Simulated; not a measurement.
`[F][Ge][O][SiH3]` + `CO[SiH2]OC` → `CO[SiH2]O[SiH3]` + `C[O][Ge][F]`  (redistribution)

Computed with an electronic-structure code on PBE0-D4/def2-TZVP structures; ΔE is electronic, products minus reactants. CBS: MP2 limit from def2 TZ/QZ plus the TZ coupled-cluster correction, frozen cores. Functionals use def2-TZVPP. HSE06 is defined as in plane-wave codes. For Ge outer-core shells are correlated without core-valence functions, which leaves a few kJ/mol of doubt a bond. Scalar relativity is left out up to krypton. One conformer a species, not always the lowest.

| level | ΔE (kJ/mol) | difference from CCSD(T)/CBS |
| --- | --- | --- |
| LDA (SPW92) | -10.4 | -2.1 |
| revPBE-D4 | -8.4 | -0.1 |
| B97M-V | -8.2 | 0.1 |
| r2SCAN0-D4 | -8.6 | -0.3 |
| HSE06-D4 | -8.1 | 0.2 |
| CAM-B3LYP-D4 | -9.0 | -0.7 |
| ωB97M-V | -6.4 | 1.9 |
| PBE-QIDH | -7.4 | 0.9 |
| r2SCAN | -9.4 | -1.1 |
| HSE06 | -7.8 | 0.5 |
| BHLYP | -8.1 | 0.2 |
| CAM-B3LYP | -8.7 | -0.4 |
| CCSD/def2-TZVPP | -6.8 | 1.5 |
| CCSD(T)/def2-TZVPP | -7.1 | 1.2 |
| MP2/def2-QZVPP | -8.2 | 0.1 |
| MP2/CBS(def2) | -8.6 | -0.3 |
| CCSD(T)/CBS | -8.3 | 0 |

Question: What do rigid-rotor, harmonic-oscillator terms from PBE0-D4/def2-TZVP frequencies (298.15 K, 1 bar) make of the CCSD(T)/CBS value? (An estimate is asked.)

Answer: Computed: ΔZPE = +0.5 kJ/mol, ΔH = -7.9 kJ/mol, ΔS = 9 J/(mol·K), ΔG = -10.5 kJ/mol. Modes under 50 cm⁻¹ make the entropy rough.

Largest T1 diagnostic among the species: 0.015.

Leaving LDA and LC-ωPBE aside and taking each functional with its dispersion term where it has one, the values, not all of them listed here, spread over 3.4 kJ/mol, from BLYP-D4 to ωB97M-V.

CCSD(T)/CBS has its own doubt, a few kJ/mol and more with outer-core shells, so smaller differences from it don't rank the levels.

Wall-clock times of runs on species here (7 to 13 atoms): BLYP-D4/def2-TZVPP single point (4 runs), 1.4 to 2.4 s each; PBE-D4/def2-TZVPP single point (4 runs), 1.8 to 3 s each; CAM-B3LYP-D4/def2-TZVPP single point (4 runs), 2.4 to 4.9 s each; B3LYP-D4/def2-TZVPP single point (4 runs), 3.1 to 7 s each; MP2/def2-QZVPP single point (4 runs), 13 to 33 s each; PBE0-D4/def2-TZVP vibrational analysis (4 runs), 63 s to 3.4 min each. They ran on 2 to 4 threads of Arm Neoverse V1 or Intel Xeon Platinum 8259CL (where recorded). Some hosts were shared, and the program was a development build.
